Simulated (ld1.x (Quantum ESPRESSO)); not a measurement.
# Pseudopotential generation for N (Z = 7): PAW, PW91, scalar-relativistic.

Input for ld1.x (Quantum ESPRESSO) 7.5:

```
&input
   title='N', zed=7., rel=1, dft='PW91', iswitch=3,
   config='[He] 2s2 2p3 3d-2',
   nld=3, rlderiv=1.35, eminld=-3.0, emaxld=5.0, deld=0.02
 /
 &inputp
   pseudotype=3, lpaw=.true., tm=.true., lloc=-1, rcloc=1.20,
   nlcc=.true., new_core_ps=.true., rcore=0.65,
   which_augfun='BESSEL', rmatch_augfun=0.60,
   file_pseudopw='N.UPF', file_wfcaegen='ae.wfc', file_wfcncgen='nc.wfc', file_beta='beta', file_chi='chi', file_wfcusgen='us.wfc'
 /
6
2S  1  0   2.00   0.00  0.70  0.80  0.0
2S  1  0   0.00  -0.50  0.70  0.80  0.0
2P  2  1   3.00   0.00  1.00  1.25  0.0
2P  2  1   0.00   0.90  1.00  1.25  0.0
3D  3  2  -2.00   0.20  0.70  1.00  0.0
3D  3  2  -2.00   0.65  0.70  1.00  0.0
 &test
   configts(1)='2s2 2p3'
 /
```

Command:

```bash
ld1.x < N.in > N.out
```

Resulting log (shortened: banner, matrices, multipoles, cross overlaps and the repeated all-electron block are left out):

```
Program LD1 v.7.5
     --------------------------- All-electron run ----------------------------

     N
     scalar relativistic calculation

     atomic number is  7.00
     dft =PW91   lsd =0 sic =0 latt =0  beta=0.20 tr2=1.0E-14
     Exchange-correlation= PW91
                           (   1   4   2   2   0   0   0)
     mesh =1085 r(mesh) =  99.89202 a.u. xmin = -7.00 dx = 0.01250
     1 Ry =  13.60569312 eV, c = 137.03599908

     n l     nl                  e(Ry)          e(Ha)          e(eV)
     1 0     1S 1( 2.00)       -28.3029       -14.1514      -385.0802
     2 0     2S 1( 2.00)        -1.3692        -0.6846       -18.6284
     2 1     2P 1( 3.00)        -0.5262        -0.2631        -7.1593

     final scf error:  7.3E-15 reached in  22 iterations

     Etot =    -108.990326 Ry,     -54.495163 Ha,   -1482.888931 eV

     Ekin =     108.762173 Ry,      54.381087 Ha,    1479.784753 eV
     Encl =    -256.333557 Ry,    -128.166778 Ha,   -3487.595713 eV
     Eh   =      51.804458 Ry,      25.902229 Ha,     704.835565 eV
     Exc  =     -13.223401 Ry,      -6.611701 Ha,    -179.913536 eV

     normalization and overlap integrals

     s(1S/1S) =  1.000000  <r> =   0.2297  <r2> =    0.0714  r(max) =   0.1483
     s(2S/2S) =  1.000000  <r> =   1.3192  <r2> =    2.1139  r(max) =   1.0167
     s(2P/2P) =  1.000000  <r> =   1.4826  <r2> =    2.9182  r(max) =   0.9671

     ------------------------ End of All-electron run ------------------------

     --------------------- Generating PAW atomic setup --------------------

      Generating local potential from pseudized AE potential:
      Matching radius rcloc =   1.2000

      Local pseudo, rcloc= 1.196 Estimated cut-off energy=    17.01 Ry

      Computing core charge for nlcc:

       r > 0.66 : true rho core
      Core charge pseudized with two Bessel functions
      Integrated core pseudo-charge :   0.46
      Wfc-us  2S rcutus= 0.802  Estimated cut-off energy=    65.34 Ry
      Wfc-us  2S rcutus= 0.802  Estimated cut-off energy=    66.50 Ry
      Wfc-us  2P rcutus= 1.257  Estimated cut-off energy=    48.32 Ry
      Wfc-us  2P rcutus= 1.257  Estimated cut-off energy=    53.96 Ry
      Wfc-us  3D rcutus= 1.004  Estimated cut-off energy=   100.72 Ry
      Wfc-us  3D rcutus= 1.004  Estimated cut-off energy=   101.10 Ry

     Required augmentation: BESSEL   radius:    0.600000
     Suggested rho cutoff for augmentation: 274.46 Ry

     Estimated PAW energy =  -27.691700 Ryd

     ------------------- End of pseudopotential generation -------------------

     Computing logarithmic derivative in   1.34697
     Computing logarithmic derivative in   1.34697
     Computing the partial wave expansion
     R is outside the sphere for l=    0 j= 0.00
     R is outside the sphere for l=    0 j= 0.00
     R is outside the sphere for l=    1 j= 0.00
     R is outside the sphere for l=    1 j= 0.00
     R is outside the sphere for l=    2 j= 0.00
     R is outside the sphere for l=    2 j= 0.00

     ---------------------- Testing the pseudopotential ----------------------

     N
     scalar relativistic calculation

     atomic number is  7.00   valence charge is  5.00
     dft = SLA  PW   GGX  GGC   lsd =0 sic =0 latt =0  beta=0.20 tr2=1.0E-14
     mesh =1085 r(mesh) =  99.89202 xmin = -7.00 dx = 0.01250

     n l     nl             e AE (Ry)        e PS (Ry)    De AE-PS (Ry)
     1 0     2S   1( 2.00)       -1.36916       -1.36917        0.00001
     2 1     2P   1( 3.00)       -0.52620       -0.52620        0.00001

     eps = 4.9E-16  iter =  4

     Etot =    -108.990326 Ry,     -54.495163 Ha,   -1482.888931 eV
     Etotps =   -27.691740 Ry,     -13.845870 Ha,    -376.765313 eV

     Ekin =      20.515339 Ry,      10.257669 Ha,     279.125401 eV
     Encl =     -51.337985 Ry,     -25.668992 Ha,    -698.488869 eV
     Ehrt =      16.354305 Ry,       8.177153 Ha,     222.511656 eV
     Ecxc =     -13.223398 Ry,      -6.611699 Ha,    -179.913501 eV
     (Ecc =      -0.716394 Ry,      -0.358197 Ha,      -9.747042 eV)

     ---------------------- End of pseudopotential test ----------------------
```

Note: ghost state, extra bound levels that the all-electron valence spectrum of the same l lacks: s at -401.8 eV. A true bound ghost makes a file unfit for plane-wave use.

Generation and configuration tests took about 0.87 s on one core of a shared server CPU.

Transferability test of the new file with ld1.x, input:

```
&input
   title='N', zed=7., rel=1, dft='PW91', iswitch=2,
   config='[He] 2s2 2p3 3d-2'
 /
 &test
   file_pseudo='N.UPF', nconf=8,
   configts(1)='2s2 2p3',
   configts(2)='2s2 2p2',
   configts(3)='2s2 2p1',
   configts(4)='2s2 2p0',
   configts(5)='2s2 2p2.5',
   configts(6)='2s0 2p5',
   configts(7)='2s1 2p0',
   configts(8)='2s1 2p3'
 /
```

```bash
ld1.x < N.test.in > N.test.out
```

Pseudopotential blocks of its output, shortened (energy terms left out):

```
     ---------------------- Testing the pseudopotential ----------------------

     n l     nl             e AE (Ry)        e PS (Ry)    De AE-PS (Ry)
     1 0     2S   1( 2.00)       -1.36916       -1.36917        0.00001
     2 1     2P   1( 3.00)       -0.52620       -0.52620        0.00001

     eps = 4.2E-16  iter =  4

     Etot =    -108.990326 Ry,     -54.495163 Ha,   -1482.888932 eV
     Etotps =   -27.691740 Ry,     -13.845870 Ha,    -376.765313 eV

     ---------------------- End of pseudopotential test ----------------------

          ---------------------- Testing the pseudopotential ----------------------

     n l     nl             e AE (Ry)        e PS (Ry)    De AE-PS (Ry)
     1 0     2S   1( 2.00)       -2.39047       -2.39053        0.00006
     2 1     2P   1( 2.00)       -1.52731       -1.52732        0.00002

     eps = 3.4E-15  iter =  7

     Etot =    -107.985431 Ry,     -53.992716 Ha,   -1469.216637 eV
     Etotps =   -26.686804 Ry,     -13.343402 Ha,    -363.092471 eV
     dEtot_ae =       1.004895 Ry
     dEtot_ps =       1.004935 Ry,   Delta E=      -0.000040 Ry

     ---------------------- End of pseudopotential test ----------------------

          ---------------------- Testing the pseudopotential ----------------------

     n l     nl             e AE (Ry)        e PS (Ry)    De AE-PS (Ry)
     1 0     2S   1( 2.00)       -3.61880       -3.61915        0.00035
     2 1     2P   1( 1.00)       -2.76499       -2.76527        0.00029

     eps = 1.2E-15  iter =  9

     Etot =    -105.857332 Ry,     -52.928666 Ha,   -1440.262370 eV
     Etotps =   -24.558538 Ry,     -12.279269 Ha,    -334.135934 eV
     dEtot_ae =       3.132995 Ry
     dEtot_ps =       3.133202 Ry,   Delta E=      -0.000207 Ry

     ---------------------- End of pseudopotential test ----------------------
```

The test run then stopped with an error in new_paw_hamiltonian: “negative rho”.
